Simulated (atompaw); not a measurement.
# Building the PAW (atompaw) potential for tungsten (W) (PBEsol, scalar-relativistic).

```
Element                 : W
Generator               : atompaw 4.2.0.5
Type                    : PAW
Functional              : PBEsol
Relativity              : scalar-relativistic
Frozen core             : [Xe] 4f14
Valence charge          : 6
Reference configuration : 5d4 6s2 6p0
Partial waves           : 6s (bound): rc 3.00 bohr; 6s channel at -0.1 Ry: rc 3.00 bohr; 6p (bound, empty): rc 3.00 bohr; 6p channel at 1 Ry: rc 3.00 bohr; 5d (bound): rc 3.00 bohr; 5d channel at 4.75 Ry: rc 3.00 bohr
Local potential         : vpsmatchnc scheme with l = 3 at 0 Ry, radius 3.00 bohr
Core correction         : smooth core density matched at 1.70 bohr
Augmentation charge     : besselshape compensation charge, radius 2.60 bohr; PAW radius 3.00 bohr; waves and projectors: custom rrkj vanderbiltortho
```

(1) Estimate the cutoffs (Ry, on a coarse ladder) from which the occupation-weighted sum of valence levels, in a spherical-Bessel basis at the reference potential, stays within 10 and 1 mRy of its value at 400 Ry.

(2) Does the potential have ghost states?

(3) Is the overlap operator S = 1 + Σ q|β⟩⟨β| positive definite (Bessel basis up to 400 Ry)?

(4) Which valence shell sets the plane-wave cutoff?

## Answers

(1) 10 Ry and 18 Ry.

(2) Ghost state, extra bound levels that the all-electron valence spectrum of the same l lacks: s at -37.5 eV. A true bound ghost makes a file unfit for plane-wave use.

(3) Yes: its lowest eigenvalue is 0.24 (s channel).

(4) 5d: its level needs 12 Ry to come within 1 mRy, against 6 Ry for 6s.

Run time: the atompaw run behind this took 14 s of wall time on one thread (processor not recorded).
